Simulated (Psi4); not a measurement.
Input for Psi4:
```
memory 2 GB

molecule {
0 3
Si    0.00000000    0.00000000    0.00000000
}

set {
  basis sto-3g
  reference uhf
  freeze_core true
}

energy('mp2')
print_variables()
```

Q: What does this run give for the number of basis functions, SCF-reference <S^2>?

A: 
```
Property                   Value
-------------------------  -----
number of basis functions      9
SCF-reference <S^2>        2.000
```

The <S^2> belongs to the state on which the SCF converged, which isn't shown to be the lowest. The number of basis functions is set by the atom and the basis alone.
